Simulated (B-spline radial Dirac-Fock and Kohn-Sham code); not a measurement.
These are calculated numbers from a radial finite-basis atomic code; the model is Dirac-Fock ΔSCF + Breit + QED. The model has no electron correlation.

**Question.** Identify the element and charge state from the binding energies below (tabulated ground configuration; the least bound level is included).

```
level  binding energy (eV)
   1s             125505.6
   3s               6668.6
3d3/2               4628.2
4d5/2               1349.6
4f5/2                976.2
5p3/2                698.4
   5d                576.7
```

**Answer.** Am²²⁺: Z = 95 with 73 electrons, [Xe] 4f14 5d5. The hydrogen-like estimate √(E/Ry) = 96.0 for the K level lies 1.0 above Z (screening lowers it, relativity raises it); the outermost level, at 576.7 eV, points to the charge.
